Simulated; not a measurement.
Gas-phase electronic energies from the program, PBE0-D4/def2-TZVP geometries. CBS: MP2 limit from def2 TZ/QZ plus the TZ coupled-cluster correction, frozen cores. This one scheme is used for every species. One conformer a species, not always the lowest.

`C[Si](C)(F)S` + `BO` → `BO[Si](C)(F)S` + CH₄  (ligand exchange at the Si–C bond)

```json
{"species": "`C[Si](C)(F)S`", "MP2/CBS(def2) energy (Eh)": "-867.01107"}
{"species": "`BO`", "MP2/CBS(def2) energy (Eh)": "-101.77518"}
{"species": "`BO[Si](C)(F)S`", "MP2/CBS(def2) energy (Eh)": "-928.39099"}
{"species": "CH₄", "MP2/CBS(def2) energy (Eh)": "-40.43551"}
```

Task: Work out ΔE.

Result: ΔE = (-928.39099) + (-40.43551) − (-867.01107) − (-101.77518) = -0.04025 Eh = -105.7 kJ/mol. CCSD(T)/CBS gives -105.0 kJ/mol.

Largest T1 diagnostic among the species: 0.014.

In def2-TZVPP, CCSD(T) changes the Hartree–Fock value by +15.7 kJ/mol (the triples alone add +1.6 kJ/mol) and MP2 changes it by +15.0 kJ/mol. From PBE to PBE0 (25 % exact exchange), in def2-TZVPP and without D4, ΔE moves by −4.6 kJ/mol.

Wall-clock times of runs on species here: PBE0-D4/def2-TZVP relaxation (4 runs), 0.85 to 32 s each. They ran on 2 to 4 threads of AMD EPYC 7R13 or Arm Neoverse V1 (where recorded), plus one NVIDIA H100 GPU for one of the runs. Some shared hosts and GPUs; development build.
